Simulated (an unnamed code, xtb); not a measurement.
## Relative energy of two isomers of C5H6BCl2F

Structure a is `C/C=C(F)/C=C\B(Cl)Cl`, a singlet and structure b is `C=C(C)/C=C(/Cl)B(F)Cl`, a singlet. Both are isolated molecules in the gas phase, relaxed with PBE-D3(BJ)/def2-SVP; the shapes shown needn't be the lowest conformers.

a (Å):

```xyz
15

C     1.8393    0.0097    2.1838
C     0.9160   -0.5377    1.1459
C    -0.3117   -0.0476    0.8538
C    -1.2430   -0.5428   -0.1420
C    -2.4597    0.0173   -0.3652
B    -3.0477    1.2496    0.3839
Cl   -2.8639    2.8773   -0.2755
Cl   -4.0993    1.0344    1.7861
F    -0.7778    1.0355    1.5448
H     1.3970    0.8806    2.7020
H     2.0882   -0.7607    2.9453
H     2.8060    0.3247    1.7344
H     1.2362   -1.4112    0.5559
H    -0.9005   -1.4177   -0.7181
H    -3.0935   -0.4388   -1.1477
```

b (Å):

```xyz
15

C     0.5311   -1.7931    0.0192
C    -0.0519   -0.6460    0.4551
C     0.4888    0.7103    0.0797
C    -1.2331   -0.7293    1.3137
C    -1.9047    0.3249    1.8422
B    -1.7070    1.8747    1.7196
Cl   -3.3022    0.0446    2.8824
Cl   -0.9666    2.8120    3.0192
F    -2.1565    2.5471    0.6616
H     0.1273   -2.7795    0.2955
H     1.4245   -1.7728   -0.6232
H    -0.2444    1.2819   -0.5265
H     0.7116    1.3165    0.9845
H     1.4233    0.6275   -0.5058
H    -1.5904   -1.7432    1.5617
```

Runs give these differences E(b) − E(a): GFN2-xTB −10.0 kcal/mol; HF/STO-3G −8.9 kcal/mol (at GFN2-xTB geometries); r2SCAN-D4/def2-SVP −9.5 kcal/mol (at GFN2-xTB geometries).

Estimate E(b) − E(a) at the level CCSD(T)/def2-SVP + ΔMP2/def2-TZVPP.

Calculated at CCSD(T)/def2-SVP + ΔMP2/def2-TZVPP: E(b) − E(a) = −14.4 kcal/mol, so structure b lies lower.

The same difference at several levels:

```json
{"level": "GFN2-xTB", "geometry": "GFN2-xTB", "E(b) − E(a) (kcal/mol)": "−10.0", "departure from the last row (kcal/mol)": "+4.4", "job, with rough time for the two": "optimisation"}
{"level": "HF/STO-3G", "geometry": "GFN2-xTB", "E(b) − E(a) (kcal/mol)": "−8.9", "departure from the last row (kcal/mol)": "+5.5", "job, with rough time for the two": "single point, 0.5 s"}
{"level": "r2SCAN-D4/def2-SVP", "geometry": "GFN2-xTB", "E(b) − E(a) (kcal/mol)": "−9.5", "departure from the last row (kcal/mol)": "+4.9", "job, with rough time for the two": "single point, 3.2 s"}
{"level": "PBE-D3(BJ)/def2-SVP", "geometry": "PBE-D3(BJ)/def2-SVP", "E(b) − E(a) (kcal/mol)": "−9.8", "departure from the last row (kcal/mol)": "+4.6", "job, with rough time for the two": "optimisation, 50 s"}
{"level": "HF/def2-SVP", "geometry": "PBE-D3(BJ)/def2-SVP", "E(b) − E(a) (kcal/mol)": "−8.2", "departure from the last row (kcal/mol)": "+6.1", "job, with rough time for the two": "part of the CCSD(T) run"}
{"level": "MP2/def2-SVP", "geometry": "PBE-D3(BJ)/def2-SVP", "E(b) − E(a) (kcal/mol)": "−12.8", "departure from the last row (kcal/mol)": "+1.5", "job, with rough time for the two": "part of the CCSD(T) run"}
{"level": "CCSD(T)/def2-SVP", "geometry": "PBE-D3(BJ)/def2-SVP", "E(b) − E(a) (kcal/mol)": "−11.8", "departure from the last row (kcal/mol)": "+2.6", "job, with rough time for the two": "single point"}
{"level": "CCSD(T)/def2-SVP + ΔMP2/def2-TZVPP", "geometry": "PBE-D3(BJ)/def2-SVP", "E(b) − E(a) (kcal/mol)": "−14.4", "departure from the last row (kcal/mol)": "", "job, with rough time for the two": "single point, 99 s"}
```

As drawn, b has 1 C–Cl, 1 B–F in place of 1 C–F, 1 B–Cl.

None of the levels shown reverses the order. The largest departure from CCSD(T)/def2-SVP + ΔMP2/def2-TZVPP is that of HF/def2-SVP, 6.1 kcal/mol. The last row adds to CCSD(T) the change of the MP2 difference between the two basis sets, here −2.6 kcal/mol.

With thermal terms from frequencies at re-optimised GFN2-xTB minima (ideal gas, soft modes damped towards free rotors, one conformer each, 298.15 K, 1 atm): the zero-point term adds +0.4 kcal/mol; ΔH is −14.1 and ΔG −13.5 kcal/mol.

The correlated steps freeze 17 core orbitals. Run with the unnamed code, xtb 6.7.1; the last row on 4 threads of Intel(R) Xeon(R) Platinum 8488C (Sapphire Rapids) on a shared host.
